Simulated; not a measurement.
Reactions of `BC([SiH3])Cl`.

Program: an electronic-structure code. Geometries: PBE0-D4/def2-TZVP. ΔE: electronic, gas phase. CCSD(T)/CBS adds triple-zeta CCSD(T) − MP2 to the extrapolated MP2 energy (def2 sets, frozen cores). This one scheme is used for every species. DFT in def2-TZVPP. Elements past krypton have def2 core potentials. For Br, Ge, I outer-core shells are correlated without core-valence functions, which leaves a few kJ/mol of doubt a bond. Scalar relativity is left out up to krypton. One conformer a species, not always the lowest.

| reaction | ωB97X-V (eV) | CCSD(T)/CBS(def2) (eV) |
| --- | --- | --- |
| `BC([SiH3])Cl` + H–F → `FC([SiH3])Cl` + BH₃ | 1.11 | 1.29 |
| `BC([SiH3])Cl` + `O[CH]([SiH3])[GeH3]` → `B[CH]([SiH3])[GeH3]` + `OC([SiH3])Cl` | -0.57 | -0.60 |
| `BC([SiH3])Cl` + HBr → `[SiH3]C(Cl)Br` + BH₃ | 0.92 | 0.90 |
| `BC([SiH3])Cl` + `CC1(I)CC1` → `BC1(C)CC1` + `[SiH3]C(Cl)I` | 0.09 | 0.04 |
| `BC([SiH3])Cl` + `[SiH3][NH][AlH][Cl]` → `[SiH3][N]([SiH3])[AlH][Cl]` + `BCCl` | -0.50 | -0.50 |
| `BC([SiH3])Cl` + `FCC1CO1` → `BCC1CO1` + `FC([SiH3])Cl` | 0.23 | 0.26 |
| `BC([SiH3])Cl` + `[CH3][AlH][AlH][F]` → `[BH2][AlH][AlH][CH3]` + `FC([SiH3])Cl` | 3.32 | 3.46 |
| `BC([SiH3])Cl` + `CCB(O)O` → `CCB(O)O[SiH3]` + `BCCl` | -0.84 | -0.82 |
| `BC([SiH3])Cl` + `[SiH3]S[SiH2]S` → `[SiH3]S[SiH2]S[SiH3]` + `BCCl` | -0.65 | -0.64 |
| `BC([SiH3])Cl` + H₂ → `BC[SiH3]` + HCl | -0.99 | -1.00 |

Largest T1 diagnostic: 0.013, for `[BH2][AlH][AlH][CH3]`.

Wall-clock times of runs on species here: PBE0-D4/def2-TZVP vibrational analysis (17 runs), 0.15 s to 4.5 min each. They ran on 2 to 4 threads of various AMD EPYC, Arm Neoverse and Intel Xeon processors (where recorded), plus one NVIDIA H100 GPU for one of the runs. Some shared hosts and GPUs; development build.
